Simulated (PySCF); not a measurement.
A side-by-side comparison of computed properties.

First species: C4H7NPS (charge +1).
SMILES: `N[PH2+]C1=CSC=C1`

Second species: C4H5NS.
InChI=1S/C4H5NS/c1-6-4-2-3-5/h2,4H,1H3/b4-2+

Levels: PBE0/def2-SVPD for HOMO energy, LUMO energy, HOMO–LUMO gap, static isotropic polarisability and electronic spatial extent ⟨r²⟩ about the centre of nuclear charge; TDDFT PBE0/def2-SVPD for lowest singlet excitation; TDA PBE0/def2-SVPD for lowest triplet excitation (Tamm–Dancoff); GFN2-xTB for rotational constant A and rotational constant C. Geometries: GFN2-xTB. All species are isolated and taken at one optimised geometry, non-relativistic unless stated. Electronic properties by PySCF.

The conformers computed, where there is a choice (atom-mapped SMILES and torsion angles):
- `[NH2:1][PH2+:2][c:3]1[cH:4][cH:5][s:6][cH:7]1`: N1–P2–C3–C4 38°, H–N1–P2–C3 47°, H–N1–P2–C3 -170°
- `[CH3:1][S:2]/[CH:3]=[CH:4]/[C:5]#[N:6]`: C1–S2–C3–C4 0°

Question: Which of the two has the higher HOMO energy, and by how much?

Answer: The second: -7.00 eV against -11.48 eV, a difference of 4.48 eV.

Question: Which of the two has the higher static isotropic polarisability, and by how much?

Answer: The first: 87.9 au against 78.6 au, a difference of 9.3 au.

Question: Which has the higher LUMO energy?

Answer: The second: -1.46 eV against -5.55 eV, a difference of 4.09 eV.

Question: Which has the higher ⟨r²⟩?

Answer: The first: 1206 bohr² against 947 bohr², a difference of 259 bohr².

Question: Which of the two has the higher rotational constant C, and by how much?

Answer: The second: 1.147 GHz against 0.902 GHz, a difference of 0.245 GHz.

Question: Which has the higher T1 energy?

Answer: The first: 3.71 eV against 3.22 eV, a difference of 0.49 eV.

Question: Which has the higher HOMO–LUMO gap?

Answer: The first: 5.93 eV against 5.54 eV, a difference of 0.39 eV.

Question: Which has the higher rotational constant A?

Answer: The second: 10.362 GHz against 5.234 GHz, a difference of 5.128 GHz.

On the first: The polarisability is 13.02 Å³ as a volume (1 au = 0.148185 Å³), or 1.29 au for each of the 68 electrons. No computed singlet falls in the visible range (750 to 380 nm, 1.65 to 3.26 eV); S1 lies 1.86 eV above its blue end.

On the second: The polarisability is 11.65 Å³ as a volume (1 au = 0.148185 Å³), or 1.51 au for each of the 52 electrons. The vertical singlet–triplet gap S1 − T1 is 1.89 eV (TDDFT singlet less Tamm–Dancoff triplet; S1: HOMO→LUMO, weight 0.96; T1: HOMO→LUMO, weight 0.94).

Run times: of two timed runs behind this (TDDFT PBE0/def2-SVPD; inputs of 11 to 14 atoms), the shorter took 33 s of wall time and the longer 52 s, on one thread of Arm Neoverse V1 (where recorded). Some hosts were shared with other jobs.
